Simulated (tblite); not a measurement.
Question: Write Cartesian coordinates for `C[S@@](=O)[CH]C(=O)O` [radical] as optimised with GFN2-xTB. (Doublet state.)

Answer: 
```
atom  x, y, z in Å
C1    -1.657    0.655    0.485
S2    -1.045   -1.053    0.101
O3    -1.940   -1.615   -0.905
C4     0.469   -0.670   -0.665
C5     1.477   -0.030    0.112
O6     1.311    0.427    1.233
O7     2.662    0.072   -0.527
H8    -1.826    1.179   -0.449
H9    -0.890    1.127    1.087
H10   -2.583    0.547    1.039
H11    0.732   -1.186   -1.572
H12    3.293    0.547    0.035
```

Orientation and origin are arbitrary. Atoms count from 1 in this order. The 2 C–O bonds span 1.221 Å (C5=O6, drawn double in one of several resonance forms) to 1.350 Å (C5–O7, drawn single), a spread of 0.129 Å. S2 (sulfur bonded to 2 C and O) is pyramidal (angles 108.4°, 107.2° and 100.1°, sum 315.7°, 0.66 Å off the plane of its three neighbours). O7 (oxygen bonded to C and H) is bent (angle 109.5°). The C–S distances run from 1.739 Å (S2–C4, drawn single in one of several resonance forms) to 1.854 Å (C1–S2, drawn single), a spread of 0.115 Å.

Bonds between heavy atoms (Å): C1–S2 1.854, S2=O3 1.459, S2–C4 1.739, C4–C5 1.425, C5=O6 1.221, C5–O7 1.350.

Structure optimised with GFN2-xTB, isolated species. This method treats the open shell by occupation alone, without spin polarisation.

Point group: C1 (no symmetry element, even within 0.4 Å). Its GFN2-xTB frequencies are all real (lowest 71 cm⁻¹). Torsions: C1–S2–C4–C5 64°, S2–C4–C5–O6 -10°, C4–C5–O7–H 178°. 3 starts were optimised and ended at 0.00, 0.00 and 6.58 kcal/mol (GFN2-xTB); the lowest of these is shown.

The run took 0.45 s of wall time on one thread, Arm Neoverse V1 (aarch64), no GPU, shared host. That covers the optimisation of the geometry.

One conformer stands for the species.

All values are computed, not measured.
